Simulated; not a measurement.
Reaction (atomization): `B1[CH2][GeH2][O]1` → B• + C• + Ge• + 5 H• + O•

Isolated molecules relaxed with PBE0-D4/def2-TZVP; ΔE leaves out vibrations. CBS: MP2 limit from def2 TZ/QZ plus the TZ coupled-cluster correction, frozen cores. This one scheme is used for every species, atoms too. Functionals use def2-TZVPP. No spin–orbit coupling; open shells (•) take unrestricted orbitals. Spin–orbit coupling would lower the free atoms: a little for B, C, O; clearly for Ge. For Ge outer-core shells are correlated without core-valence functions, so the limit isn't a true one: a few kJ/mol of doubt a bond, and 10 to 20 or more in all where bonds break to atoms. Scalar relativity is left out up to krypton.

```
             level  ΔE (eV)
           BLYP-D4    34.10
            B97M-V    34.67
            B2PLYP    34.04
           LC-ωPBE    34.35
       HF/def2-SVP    25.65
      MP2/def2-SVP    33.17
SCS-MP2/def2-QZVPP    34.54
    CCSD/CBS(def2)    33.87
```

(1) What does CCSD(T)/CBS give? (Best estimate.)

Largest T1 diagnostic among the species: 0.014.

## Answers

(1) Computed: +34.39 eV. The listed levels differ from it by -0.29, 0.28, -0.35, -0.04, -8.74, -1.22, 0.15, -0.52 eV.

From BLYP to BHLYP (50 % exact exchange), in def2-TZVPP and without D4, ΔE moves by −0.57 eV: exact exchange takes away binding that semilocal exchange gives to molecules. The D4 term adds +0.28 eV with B3LYP and +0.14 eV with PBE0; it sums over pairs of atoms, weighted by their polarisabilities, and B3LYP, whose exchange is more repulsive, gets the larger term. At CCSD(T), def2-SVP lies −1.77 eV from the extrapolated value and def2-TZVPP −0.71 eV: correlation converges slowly with the basis, and small sets miss more of it in the bonded molecule than in its fragments.

B3LYP here is the variant with VWN-RPA as its local correlation; programs differ in this.

For atomizations the MP2-based limit and the directly extrapolated one differ by several kJ/mol either way, and by 10 to 25 for some Ge, Se and Sn compounds, so smaller differences from it don't rank the levels.

Wall-clock times of runs on species here (9 atoms): BLYP-D4/def2-TZVPP single point, 3.2 s; PBE0-D4/def2-TZVPP single point, 3.9 s; CCSD(T)/def2-SVP single point, 7.5 s; PBE0-D4/def2-TZVP relaxation, 30 s; MP2/def2-QZVPP single point, 32 s; PBE0-D4/def2-TZVP vibrational analysis, 2.7 min. They ran on 2 threads of Arm Neoverse V1. The hosts were shared, and the program was a development build.
